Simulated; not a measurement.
All-electron atom: Ba3+ in [Kr] 4d10 5s2 5p5.

Method: non-relativistic Kohn-Sham, BLYP, spin-polarised, spherical densities, point nucleus; open shells are filled with parallel spins first (spin-orbit coupling, left out, can overturn this in heavy ions); relativity is left out, which matters for an element this heavy; computed with a radial shooting solver on a logarithmic mesh with Libxc functionals.

Energy parts (hartree):
| part | energy |
|---|---|
| total | -7884.5281 |
| kinetic | 7882.1854 |
| electron-nucleus | -18623.8325 |
| Hartree | 3048.3465 |
| exchange-correlation | -191.2275 |

Orbitals (lengths in bohr, moments of r in powers of bohr):
1s up: occ. 1; eigenvalue (hartree) -1308.164; <r^2> 0.0009840
1s down: occ. 1; eigenvalue (hartree) -1308.162; <r^2> 0.0009840
2s up: occ. 1; eigenvalue (hartree) -201.9599; <r^2> 0.01590
2s down: occ. 1; eigenvalue (hartree) -201.9589; <r^2> 0.01590
2p up: occ. 3; eigenvalue (hartree) -190.6327; <r^2> 0.01190
2p down: occ. 3; eigenvalue (hartree) -190.6308; <r^2> 0.01190
3s up: occ. 1; eigenvalue (hartree) -43.32844; <r^2> 0.1071
3s down: occ. 1; eigenvalue (hartree) -43.32662; <r^2> 0.1071
3p up: occ. 3; eigenvalue (hartree) -38.48158; <r^2> 0.1017
3p down: occ. 3; eigenvalue (hartree) -38.47948; <r^2> 0.1017
3d up: occ. 5; eigenvalue (hartree) -29.45475; <r^2> 0.08405
3d down: occ. 5; eigenvalue (hartree) -29.45274; <r^2> 0.08405
4s up: occ. 1; eigenvalue (hartree) -9.19449; <r^2> 0.5581
4s down: occ. 1; eigenvalue (hartree) -9.19039; <r^2> 0.5579
4p up: occ. 3; eigenvalue (hartree) -7.42518; <r^2> 0.6021
4p down: occ. 3; eigenvalue (hartree) -7.42089; <r^2> 0.6018
4d up: occ. 5; eigenvalue (hartree) -4.34784; <r^2> 0.7332
4d down: occ. 5; eigenvalue (hartree) -4.34243; <r^2> 0.7314
5s up: occ. 1; eigenvalue (hartree) -2.02507; <r^2> 3.107
5s down: occ. 1; eigenvalue (hartree) -1.99604; <r^2> 3.110
5p up: occ. 3; eigenvalue (hartree) -1.54542; <r^2> 3.858
5p down: occ. 2; eigenvalue (hartree) -1.51647; <r^2> 3.885

The highest occupied level is 5p down at -41.265 eV. Summed over all electrons, <r^2> = 39.38 bohr^2, which gives a Langevin (diamagnetic) susceptibility term of -31.2 x 10^-6 cm^3/mol.

The calculation behind this took 0.2 s on one thread (processor not recorded).
